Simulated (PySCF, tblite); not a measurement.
Isomers of C4H11FSi2, one GFN2-xTB conformer each. Single-point energies are computed at PBE0/pcSseg-1 (PySCF, gas phase, no added dispersion term), electronic only.

```json
{"SMILES": "C[C@@H]1[SiH2]C[Si@H]1CF", "GFN2-xTB relative energy (kcal/mol)": "52.9"}
{"SMILES": "F[Si@@H]1CC[C@@H]1C[SiH3]", "GFN2-xTB relative energy (kcal/mol)": "0.0"}
{"SMILES": "C=CCC[SiH2][SiH2]F", "GFN2-xTB relative energy (kcal/mol)": "7.7"}
```

Conformers: `[CH3:1][C@@H:2]1[SiH2:3][CH2:4][Si@H:5]1[CH2:6][F:7]` with C4–Si5–C6–F7 -70°; `[F:1][Si@@H:2]1[CH2:3][CH2:4][C@@H:5]1[CH2:6][SiH3:7]` with C4–C5–C6–Si7 180°; `[CH2:1]=[CH:2][CH2:3][CH2:4][SiH2:5][SiH2:6][F:7]` with C1–C2–C3–C4 -116°, C2–C3–C4–Si5 179°, C3–C4–Si5–Si6 180°, C4–Si5–Si6–F7 -171°.

Task: What does PBE0/pcSseg-1 give for the same structures?

Result: 
| SMILES | PBE0/pcSseg-1 E (Eh) | PBE0/pcSseg-1 (kcal/mol) | GFN2-xTB (kcal/mol) | point group |
| --- | --- | --- | --- | --- |
| F[Si@@H]1CC[C@@H]1C[SiH3] | -837.32480 | 0.0 | 0.0 | C1 |
| C=CCC[SiH2][SiH2]F | -837.30934 | 9.7 | 7.7 | C1 |
| C[C@@H]1[SiH2]C[Si@H]1CF | -837.27770 | 29.6 | 52.9 | C1 |

Both levels put the same isomer lowest; measured from each level's own lowest isomer, the values differ by up to 23.3 kcal/mol (C[C@@H]1[SiH2]C[Si@H]1CF: 52.9 against 29.6). As drawn, the lowest has an Si–F bond, which the highest lacks.

Task: Which frontier levels, dipoles and rotational constants go with these structures?

Result: 
| SMILES | HOMO (eV, PBE0/pcSseg-1) | LUMO (eV) | dipole (D) | A, B, C (MHz) |
| --- | --- | --- | --- | --- |
| F[Si@@H]1CC[C@@H]1C[SiH3] | -7.85 | 0.37 | 1.88 | 2684, 1165, 916.8 |
| C=CCC[SiH2][SiH2]F | -7.56 | -0.83 | 2.23 | 6983, 507.2, 490.2 |
| C[C@@H]1[SiH2]C[Si@H]1CF | -7.53 | -0.11 | 1.81 | 2819, 1071, 881.8 |

Task: What happens when harmonic zero-point energies from GFN2-xTB frequencies are added?

Result: 
```csv
SMILES,ZPE (kcal/mol),electronic (kcal/mol),with ZPE (kcal/mol)
F[Si@@H]1CC[C@@H]1C[SiH3],84.3,0.0,0.0
C=CCC[SiH2][SiH2]F,83.0,9.7,8.4
C[C@@H]1[SiH2]C[Si@H]1CF,84.5,29.6,29.8
```

The zero-point energies span 1.5 kcal/mol. The order is unchanged.

Wall time of the runs with 18 atoms in the input: PBE0/pcSseg-1 NMR shielding in PySCF (3 runs), 37 to 60 s each. They ran on one thread of Arm Neoverse N1 or Arm Neoverse V1. The hosts were shared with other jobs, which can slow a run.
